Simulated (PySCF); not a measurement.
Cu(NH3)(vinyl), C2H6CuN (singlet state).
Bonds: Cu1–N2, Cu1–C6, C6–C7. Hydrogens: H3, H4, H5 on N2; H8 on C6; H9, H10 on C7.

Computed with PBE0-D3(BJ)/def2-SVP geometry optimisation, gas phase (PySCF 2.14.0).

(1) How far are the bound atoms from Cu1?

(2) What is the shape at Cu1?

(3) What are the other bond lengths?

(4) Give some angles away from the centre.

(5) What are the rotational constants (commonest isotopes, rigid rotor)?

Results:

(1) 2 atoms: C6 1.883 Å, N2 1.976 Å. The nearest atom not counted as bound is H5, at 2.54 Å (others tie with it).

(2) Linear: angle 179.4°.

(3) N2–H3, N2–H4, N2–H5 1.021 Å; C6–C7 1.343 Å; C6–H8 1.104 Å; C7–H9 1.098 Å; C7–H10 1.101 Å.

(4) Cu1–C6–C7 126.0°.

(5) A = 34542, B = 2241, C = 2129 MHz: a near-prolate asymmetric top.

Point group: near Cs, missed by 0.15 Å at most; the miss may be what the optimiser left on a soft mode. Charge 0, singlet. Stationary, but not proved a minimum.

The PBE0-D3(BJ)/def2-SVP geometry optimisation behind this (10 atoms in its input) needed 66 s of wall time on one thread of Intel Xeon at 2.5 GHz, with a peak memory of 0.41 GiB. The host was shared with other jobs, which can slow a run.
